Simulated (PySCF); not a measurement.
Constitutional and geometric isomers with formula C2H5NSi. Isolated molecules, 0 K electronic values unless said otherwise. One relaxed conformer stands for each flexible species; it need not be the lowest. Strings in code marks are SMILES. All members: neutral, multiplicity 1. Level: M06-2X/def2-TZVP // B3LYP-D3(BJ)/def2-TZVP (PySCF). Delta-SCF ions had no search for a lower state.  The removal energy is E(N − 1 electrons) − E(N electrons) at the parent's geometry; ε(HOMO) is measured against the vacuum level.

| species | −ε(HOMO) (eV) | vertical ionisation energy (Delta-SCF) (eV) |
|---|---|---|
| `C[SiH]=C=N` | 6.54 | 7.62 |
| `C=NC=[SiH2]` (C–N–C–Si torsion 180°) | 7.08 | 8.10 |
| `C=CN=[SiH2]` (C–C–N–Si torsion 55°) | 7.19 | 8.10 |
| `C#CN[SiH3]` | 7.73 | 8.90 |
| `NC#C[SiH3]` | 7.82 | 8.97 |
| `C#C[SiH2]N` (C–Si–N–H torsion 72°) | 9.05 | withheld |

Task: Fit vertical ionisation energy (Delta-SCF) = a + b·x to the 5 complete rows by least squares, with x = −ε(HOMO) in eV. Give a, b and the rms residual, and predict the withheld value.

Result: Means of the 5 rows: x̄ = 7.272, ȳ = 8.338 eV. Σ(x − x̄)² = 1.0895 and Σ(x − x̄)(y − ȳ) = 1.1945, so b = 1.096 and a = ȳ − b·x̄ = 0.368 eV. The rms residual is 0.083 eV. At x = 9.05 the line gives 10.29 eV, outside the range of the fitted rows. The run for `C#C[SiH2]N` (C–Si–N–H torsion 72°) gave 10.16 eV, so the line is off by 0.13 eV, within twice the rms residual.

Codes: PySCF.
